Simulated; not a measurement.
BH5O (SMILES B.O) at its CCSD(T)/cc-pVDZ minimum, average atomic masses, point group Cs.
(charge 0, multiplicity 1):
```xyz
7

B      0.904     0.099     0.363
H      1.306    -1.050     0.368
H      1.406     0.835    -0.476
H      0.691     0.604     1.451
O     -0.717    -0.113    -0.236
H     -0.630    -0.446    -1.144
H     -1.086     0.779    -0.343
```

Correlated levels freeze the cores.

Programs: an electronic-structure code (Gaussian basis) for Hartree–Fock, density functionals and correlated methods.

Harmonic frequencies (cm⁻¹): 178 466 639 657 945 1014 1186 1198 1202 1669 2487 2568 2599 3777 3877.

Task: Work out the rotational constants, the zero-point energy, and the ideal-gas entropy and heat capacity at 298.15 K and 1 bar (rigid rotor, harmonic oscillator).

Result: 
Principal moments 5.982, 29.055, 29.763 u Å² give 16.8576/I = 2.818, 0.5802, 0.5664 cm⁻¹. Zero point: Σω/2 = 12232 cm⁻¹ = 34.97 kcal/mol. Translation R(1.5 ln M + 2.5 ln T − 1.1517) with M = 31.849 u: 152.02 J/(mol K). Rotation with σ = 1: q = 5494.3, S = R(ln q + 3/2) = 84.07. Vibration, summed over R(u/(eᵘ − 1) − ln(1 − e⁻ᵘ)) with u = 1.43878ω/T: 17.50, of which the lowest mode gives 9.83. S° = 253.6 J/(mol K); C_p = 4R + 27.33 = 60.58 J/(mol K).

The program is a code for electronic structure.
